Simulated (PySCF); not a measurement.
Screening by computed properties: pick the candidate that meets the target.

All species are isolated and taken at one optimised geometry, non-relativistic unless stated; the electronic structure was computed with PySCF and density fitting.

Dipoles, sizes and rotational constants follow the conformer. The torsions of the flexible species, by atom-mapped SMILES:
- `[H]/[N:1]=[C:2]/[c:3]1[n:4][cH:5][cH:6][nH:7]1`: N1–C2–C3–N4 96°
- `[CH2:1][C@:2]([CH3:3])([NH:4][CH3:5])[C:6]([F:7])([F:8])[F:9]`: C1–C2–N4–C5 -62°, C1–C2–C6–F7 -69°
- `[CH2+:1][CH:2]/[CH:3]=[CH:4]\[CH:5]=[C:6]([F:7])[F:8]`: C1–C2–C3–C4 180°, C3–C4–C5–C6 180°
- `[O:1]=[CH:2][O:3][C@@H:4]1[CH:5]=[CH:6][C:7]1[CH2:8][Cl:9]`: O1–C2–O3–C4 1°, C2–O3–C4–C5 180°, C6–C7–C8–Cl9 -86°

Question: Wanted: isotropic g value below 2.0026 (unrestricted B3LYP/pcH-1, mean-field spin–orbit) and smallest rotational constant below 1.5 GHz (GFN2-xTB), at GFN2-xTB geometries. Which candidate meets both?
A. `[C](=N\[H])/c1[nH]ccn1` [radical]
B. `O=CO[C@@H]1C=C[C]1CCl` [radical]
C. `F[C]1C=CC(F)=C[C@@H]1Cl` [radical]
D. `[CH2+][CH]/C=C\C=C(F)F` [radical]
E. `CN[C@@](C(F)(F)F)(C)[CH2]` [radical]

Answer: B. Computed values:
```
                            species  isotropic g value  smallest rotational constant
   [C](=N\[H])/c1[nH]ccn1 [radical]            2.00177                     1.649 GHz
    O=CO[C@@H]1C=C[C]1CCl [radical]            2.00252                     0.881 GHz
CN[C@@](C(F)(F)F)(C)[CH2] [radical]            2.00265                     1.330 GHz
   [CH2+][CH]/C=C\C=C(F)F [radical]            2.00317                     0.700 GHz
  F[C]1C=CC(F)=C[C@@H]1Cl [radical]            2.00606                     0.802 GHz
```

Time and hardware: 5 timed runs behind this (inputs of 11 to 18 atoms) needed 34 s to 2 min of wall time each (median 99 s), on one thread of Arm Neoverse V1 or Arm Neoverse V2. The hosts were shared, so the times are rough.
